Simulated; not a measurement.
CH$_{4}$OSeSi (`OC1[SiH2][Se]1`). Charge 0, multiplicity 1.

```xyz
8

O     0.4374    1.6111    0.0509
C     0.3840    0.2922    0.4241
Si   -0.8660   -0.8160   -0.3690
Se    1.2893   -1.0872   -0.8407
H     1.3177    1.9591    0.2259
H     0.7408    0.0763    1.4295
H    -1.5524   -1.8314    0.4626
H    -1.7508   -0.2041   -1.3833
```

Question: List the harmonic frequencies (cm⁻¹, unscaled) at PBE0-D4/def2-TZVP. (Estimate.)

Answer: The calculation gave: 232, 268, 405, 424, 473, 549, 567, 685, 755, 944, 947, 1154, 1240, 1392, 2242, 2266, 3130, 3823.

Question: Is this a minimum?

Answer: Yes, all 18 modes are real.

Question: Give the ideal-gas thermochemistry at 298.15 K and 1 bar (rigid rotor, harmonic oscillator; point group C1, symmetry number 1).

Answer: Zero-point energy 128.6 kJ/mol; H(298) − E = 145.1 kJ/mol; entropy 315.7 J/(mol·K), of which translation 170.4, rotation 111.8, vibration 33.5; G(298) − E = 51.0 kJ/mol.

Question: And at 400, 500, 600, 800 and 1000 K?

Answer: 
| T (K) | H − E (kJ/mol) | S (J/mol/K) | G − E (kJ/mol) |
| --- | --- | --- | --- |
| 400 | 154.9 | 343.8 | 17.4 |
| 500 | 165.9 | 368.4 | -18.3 |
| 600 | 178.0 | 390.4 | -56.2 |
| 800 | 204.6 | 428.5 | -138.2 |
| 1000 | 233.4 | 460.6 | -227.2 |

Wall-clock times of runs on this molecule (8 atoms): PBE0-D4/def2-TZVP relaxation, 23 s; PBE0-D4/def2-TZVP vibrational analysis, 1.7 min. They ran on 4 threads of Arm Neoverse V1. The hosts were shared with other jobs. The program was a development build.
